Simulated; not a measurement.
Reaction (ligand exchange at the Sn–C bond): `F[SiH2][CH](F)[SnH3]` + `O=CO` → `O=C[O][SnH3]` + `FC[SiH2]F`

Gas-phase electronic energies from the program, PBE0-D4/def2-TZVP geometries. CBS: MP2 limit from def2 TZ/QZ plus the TZ coupled-cluster correction, frozen cores. This one scheme is used for every species. Functionals use def2-TZVPP. B3LYP here is the variant with VWN-RPA as its local correlation; programs differ in this. Elements past krypton have def2 core potentials. For Sn outer-core shells are correlated without core-valence functions, which leaves a few kJ/mol of doubt a bond. One conformer a species, not always the lowest.

CCSD(T)/CBS gives -72.3 kJ/mol.

Problem. Another level gave -71.0 kJ/mol. Which?
A. B2PLYP/def2-TZVPP
B. HF/def2-TZVPP
C. B3LYP-D4/def2-TZVPP
D. PBE0-D4/def2-TZVPP

Solution. C. B3LYP-D4 -71.0, PBE0-D4 -65.8, B2PLYP -75.5, HF/def2-TZVPP -84.5 kJ/mol.

Largest T1 diagnostic among the species: 0.017.

The D4 term adds +3.6 kJ/mol with B3LYP and +2.2 kJ/mol with PBE0; it sums over pairs of atoms, weighted by their polarisabilities, and B3LYP, whose exchange is more repulsive, gets the larger term. In def2-TZVPP, CCSD(T) changes the Hartree–Fock value by +14.8 kJ/mol (the triples alone add +0.2 kJ/mol) and MP2 changes it by +14.3 kJ/mol.

CCSD(T)/CBS has its own doubt, a few kJ/mol and more with outer-core shells, so smaller differences from it don't rank the levels.

Wall-clock times of runs on species here (5 to 11 atoms): PBE0-D4/def2-TZVPP single point (4 runs), 1.6 to 5.5 s each; PBE0-D4/def2-TZVP vibrational analysis (3 runs), 51 s to 2.4 min each. They ran on 2 threads of various AMD EPYC and Arm Neoverse processors. The hosts were shared, and the program was a development build.
